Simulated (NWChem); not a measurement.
AlH5O; SMILES of its parts O.[AlH3]

```xyz
7

Al     0.0374    -0.7833     0.0247
H      1.2168    -1.2298    -0.9507
H      0.2747    -0.8985     1.6082
H     -1.4731    -0.8911    -0.5081
O      0.1179     1.2734    -0.0349
H      0.2658     1.6282     0.8583
H     -0.7313     1.6321    -0.3444
```
Atoms are numbered in this order, from 1.

Program: NWChem. Pople sets run with spherical d functions. All runs use the structure optimised with B3LYP/6-31G* (spherical d). Atomic charges in e: unrestrained fits to the electrostatic potential beside Mulliken populations; buried atoms are poorly determined by the fit.

Predict the results for Hartree-Fock/6-31G*. Quantities: ESP Al1; Mulliken Al1; ESP O5; Mulliken O5; relative RMS misfit of the potential (%).


```
Item                                      Result
----------------------------------------  ------
ESP Al1                                     0.73
Mulliken Al1                                0.57
ESP O5                                     -0.65
Mulliken O5                                -0.91
relative RMS misfit of the potential (%)      18
```
